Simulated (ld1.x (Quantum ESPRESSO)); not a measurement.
PBEsol ultrasoft dataset for uranium, fully relativistic all-electron reference.

* Element: uranium (U)
* Generator: ld1.x (Quantum ESPRESSO) 7.5
* Type: ultrasoft
* Functional: PBEsol
* Relativity: fully relativistic
* Frozen core: [Xe] 4f14 5d10
* Valence charge: 14
* Reference configuration: 5f3 6s2 6p6 6d0 7s0 7p0 (charge +3)
* Partial waves: 6s (bound): rcut 1.90, rcutus 2.55 bohr; 7s (bound, empty): rcut 1.90, rcutus 2.55 bohr; 6p (bound): rcut 2.25, rcutus 2.45 bohr; 7p (bound, empty): rcut 2.25, rcutus 2.45 bohr; 6d (bound, empty): rcut 0.95, rcutus 1.10 bohr; 6d channel at 1.55 Ry: rcut 0.95, rcutus 1.10 bohr; 5f (bound): rcut 1.35, rcutus 1.60 bohr; 5f channel at -0.9 Ry: rcut 1.35, rcutus 1.60 bohr
* Local potential: all-electron potential smoothed inside 1.90 bohr (lloc = -1)
* Core correction: Bessel-smoothed model core, default radius (core density twice the valence density)
* Augmentation charge: PSQ, radius 0.95 bohr

Open shells are filled in proportion to 2j + 1 (rel_dist='average').

All-electron outer shells of the reference configuration (PBEsol, scalar-relativistic, ld1.x):

| shell | level (eV) | outermost node (bohr) | outermost maximum (bohr) |
| --- | --- | --- | --- |
| 5p | -229.77 | 0.41 | 0.71 |
| 5d | -121.58 | 0.43 | 0.80 |
| 6s | -70.56 | 0.78 | 1.35 |
| 6p | -45.55 | 0.89 | 1.61 |
| 5f | -25.75 | 0.44 | 1.05 |
| 6d | -22.22 | 1.07 | 2.21 |
| 7s | -21.69 | 1.71 | 3.05 |
| 7p | -15.77 | 2.09 | 3.77 |

Calculated quality:

```json
{"Ghost test": "ghost states, extra bound levels that the all-electron valence spectrum of the same l lacks: d3/2 at -124.2 eV, d5/2 at -116.6 eV, s at -17.3 eV (p3/2 not tested); a true bound ghost makes a file unfit for plane-wave use (spherical-Bessel basis up to 400 Ry, 20 bohr box)", "Configuration tests": "test run stopped at test 6 of 7 (negative rho), 4 before it not solved; not counted: 5f3 6s2 6p6 6d1 7s1 7p1 (solver errors, printed error -9.8 eV); 5f3 6s2 6p6 6d1 7s0 7p0 (solver errors, printed error -3.9 eV); 5f3 6s2 6p6 6d1 7s1 7p0 (solver errors, printed error -3.6 eV); 1 more", "Lowest eigenvalue of the overlap operator": "-0.03 (p3/2 channel); it is negative, so in a basis up to 400 Ry S is not positive definite and the file is unfit for use", "Density cutoff estimated by the generator": "580 Ry"}
```

Note: ghost states, extra bound levels that the all-electron valence spectrum of the same l lacks: d3/2 at -124.2 eV, d5/2 at -116.6 eV, s at -17.3 eV (p3/2 not tested). A true bound ghost makes a file unfit for plane-wave use. Its overlap operator is not positive definite in a basis up to 400 Ry (lowest eigenvalue p3/2 -0.03), so the file is unfit for use: the generalised eigenproblem breaks down once the basis is large enough, and its test numbers describe a broken file.

Generation and tests took about 10 s on one core of a shared server CPU.
